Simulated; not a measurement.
Reactions of `ClB[SeH]`.

Isolated molecules relaxed with PBE0-D4/def2-TZVP; ΔE leaves out vibrations. CCSD(T)/CBS is the MP2 limit (def2-TZVPP, def2-QZVPP) plus CCSD(T) − MP2 in def2-TZVPP, frozen cores. This one scheme is used for every species. For Se outer-core shells are correlated without core-valence functions, which leaves a few kJ/mol of doubt a bond. Scalar relativity is left out up to krypton. Each species was taken in one conformer, which may not be the lowest. Close contacts that the SMILES don't draw, and that count in the energies: Cl···Al 2.55 Å in `[CH3][Al]([CH3])[O]BCl`.

```
                                                             reaction  HF/CBS(def2) (eV)  CCSD(T)/CBS(def2) (eV)
                      `ClB[SeH]` + `CC(C)=N` → `CC(=N)C[SeH]` + `BCl`               1.24                    1.30
                                   `ClB[SeH]` + H–F → `FB[SeH]` + HCl              -0.65                   -0.41
                      `ClB[SeH]` + `CC=C=N` → `CC([SeH])=C=N` + `BCl`               1.16                    1.22
                             `ClB[SeH]` + `C1CO1` → `ClBC1CO1` + H₂Se               0.62                    0.67
                               `ClB[SeH]` + `C=N` → `C=NB[SeH]` + HCl               0.03                    0.00
                            `ClB[SeH]` + `C[SeH]` → `C[Se]BCl` + H₂Se               0.00                   -0.07
                                 `ClB[SeH]` + `OCS` → `SCOBCl` + H₂Se              -0.91                   -0.72
   `ClB[SeH]` + `O[C]1([AlH2])CC1` → `[AlH2][BH]Cl` + `OC1([SeH])CC1`               1.28                    1.37
             `ClB[SeH]` + `O[SiH2][SiH3]` → `[SiH3][SiH2]OBCl` + H₂Se              -0.89                   -0.67
`ClB[SeH]` + `[CH3][Al]([CH3])[OH]` → `[CH3][Al]([CH3])[O]BCl` + H₂Se              -0.97                   -0.90
```

Largest T1 diagnostic: 0.013, for `CC=C=N`.

Wall times of runs on species here (2 to 13 atoms): PBE0-D4/def2-TZVPP single point (25 runs), 0.15 to 7 s each on 2 to 4 threads, plus one NVIDIA H100 GPU for one of the runs; PBE0-D4/def2-TZVP vibrational analysis (19 runs), 1.2 s to 4.8 min each on 2 to 4 threads. They ran on various AMD EPYC, Arm Neoverse and Intel Xeon processors (where recorded). Some hosts and some GPUs were shared with other jobs. The program was a development build.
